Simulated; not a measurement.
Reactions of C$_{3}$H$_{7}$NS, SMILES `CNC(C)=S`.

Computed with an electronic-structure code on PBE0-D4/def2-TZVP structures; ΔE is electronic, products minus reactants. CCSD(T)/CBS is the MP2 limit (def2-TZVPP, def2-QZVPP) plus CCSD(T) − MP2 in def2-TZVPP, frozen cores. This one scheme is used for every species, atoms too. Functionals use def2-TZVPP. B3LYP here is the variant with VWN-RPA as its local correlation; programs differ in this. No spin–orbit coupling; open shells (•) take unrestricted orbitals. Spin–orbit coupling would lower the free atoms: a little for C, S. For Ge outer-core shells are correlated without core-valence functions, so the limit isn't a true one: a few kJ/mol of doubt a bond, and 10 to 20 or more in all where bonds break to atoms. Scalar relativity is left out up to krypton. Each species was taken in one conformer, which may not be the lowest.

| reaction | ωB97X-V (kJ/mol) | B3LYP-D4 (kJ/mol) |
| --- | --- | --- |
| `CNC(C)=S` + `[BH2][GeH2][F]` → `C[BH][GeH2][F]` + `CC(N)=S` | -77 | -79 |
| `CNC(C)=S` + NH₃ → `CNC(N)=S` + CH₄ | -35 | -35 |
| `CNC(C)=S` → `[CH2]` (triplet) + `CC(N)=S` | 421 | 404 |
| `CNC(C)=S` + H₂O → `CC(O)=S` + CH₃NH₂ | 30 | 34 |
| `CNC(C)=S` + `[OH][Ge][OH]` → `C[O][Ge][OH]` + `CC(N)=S` | 20 | 19 |
| `CNC(C)=S` + `O[SiH2]O` → `CC(=S)O[SiH2]O` + CH₃NH₂ | 69 | 68 |
| `CNC(C)=S` → 3 C• + 7 H• + N• + S• | 4632 | 4635 |

Question: Give the CCSD(T)/CBS values in the same order. (An estimate is asked.)

Answer: the program gave: -79, -24, 409, 37, 22, 70, 4608 kJ/mol.

Largest T1 diagnostic: 0.017, for `CC(O)=S`.

Wall-clock times of runs on species here (3 to 12 atoms): PBE0-D4/def2-TZVPP single point (15 runs), 0.2 to 3.3 s each on 2 to 4 threads, plus one NVIDIA H100 GPU for one of the runs; PBE0-D4/def2-TZVP vibrational analysis (10 runs), 0.8 s to 1.7 min each on 2 to 4 threads. They ran on various AMD EPYC and Arm Neoverse processors (where recorded). Some hosts and some GPUs were shared, and the program was a development build.
